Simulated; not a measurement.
Relaxation of C2H6SSi (10 atoms, charge 0, multiplicity 1), to a largest force component of 0.02 eV/Å in at most 50 steps.

The calculation used RKS PBE0/def2-SVP.

```xyz
10
Properties=species:S:1:pos:R:3
Si -0.917 0.955 0.303
C -0.061 -0.382 -0.585
C 1.200 -0.882 -0.025
S -0.047 -1.938 0.123
H -0.466 2.301 -0.224
H -0.731 0.979 1.757
H -2.397 0.935 0.026
H -0.912 -2.998 -0.060
H 2.012 -1.187 -0.655
H 1.613 -0.494 0.951
```

**Question.** Where does it end, and by what steps?

**Answer.** It converged. After 10 steps the energy has fallen by 2.612 eV; H8 moved furthest, 0.79 Å.

| step | energy less start (eV) | largest force component (eV/Å) | accepted |
| --- | --- | --- | --- |
| 0 | 0.0000 | 5.145 | yes |
| 1 | -1.4801 | 3.465 | yes |
| 2 | -2.1552 | 1.488 | yes |
| 3 | -2.4044 | 1.173 | yes |
| 4 | -2.5670 | 0.669 | yes |
| 5 | -2.5868 | 0.306 | yes |
| 6 | -2.6016 | 0.334 | yes |
| 7 | -2.6103 | 0.030 | yes |
| 8 | -2.6110 | 0.068 | yes |
| 9 | -2.6117 | 0.033 | yes |
| 10 | -2.6118 | 0.020 | yes |

```xyz
10
Properties=species:S:1:pos:R:3
Si -0.975 1.068 0.337
C -0.078 -0.369 -0.382
C 1.183 -0.957 0.025
S -0.308 -1.955 0.447
H -0.545 2.301 -0.395
H -0.765 1.364 1.806
H -2.444 0.861 0.146
H -0.337 -2.859 -0.590
H 1.807 -1.494 -0.713
H 1.755 -0.674 0.930
```

Whether the end is a true minimum wasn't checked by a vibrational analysis.

The run took 26 s on 2 threads of Intel(R) Xeon(R) Platinum 8375C CPU @ 2.90GHz (Ice Lake) (shared host), peak memory 0.21 GiB.
